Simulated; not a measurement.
Values are calculated unless marked as measured or tabulated.
Lv I, 116 electrons, occupied as [Rn] 5f14 6d10 7s2 7p4 (a chosen configuration; the ground configuration is not known). Code: a radial shooting solver on a logarithmic mesh with Libxc functionals. Model: scalar-relativistic Kohn-Sham, Wu-Cohen GGA, spin-polarised, spherical densities, finite nucleus; open shells are filled with parallel spins first (spin-orbit coupling, left out, can overturn this in heavy ions); Fermi nuclear charge, rms radius 6.12 fm (estimated from 0.836 A^(1/3) + 0.57 fm).

Local quantities along the radius. ELF = 1/(1 + alpha^2) is the electron localisation function; alpha = (tau - tau_W)/tau_unif compares the Pauli kinetic energy density with that of the uniform gas (summed over spins). tau is taken from the large components.

```
   r/bohr * ELF (the largest magnitude, 1, reaches the edge; | marks zero)
 0.001131 |                                                      *
 0.001558 |                                                      *
 0.002146 |                                                      *
 0.002932 |                                                      *
 0.004037 |                                                     *
  0.00556 |                                                  *
 0.007656 |                                      *
  0.01054 |                    *
  0.01452 |                   *
     0.02 |                                 *
  0.02754 |                                         *
  0.03792 |                                *
  0.05222 |                  *
  0.07135 |                              *
  0.09825 |                                    *
   0.1353 |                  *
   0.1863 |                                *
   0.2566 |                                  *
   0.3534 |                *
   0.4866 |                                  *
   0.6702 |                          *
   0.9229 |                         *
    1.271 |                              *
     1.75 |                         *
    2.391 |                         *
    3.293 |                             *
    4.535 |                     *
    6.245 |    *
      8.6 *
```

On this mesh the ELF has minima near r = 0.012, 0.052, 0.14, 0.35, 0.79, 2.0 bohr, which separate the shells, and maxima near 0.028 (0.76), 0.084 (0.68), 0.22 (0.70), 0.49 (0.64), 1.3 (0.56), 3.3 (0.55).

The calculation behind this needed 0.58 s on one thread (processor not recorded).
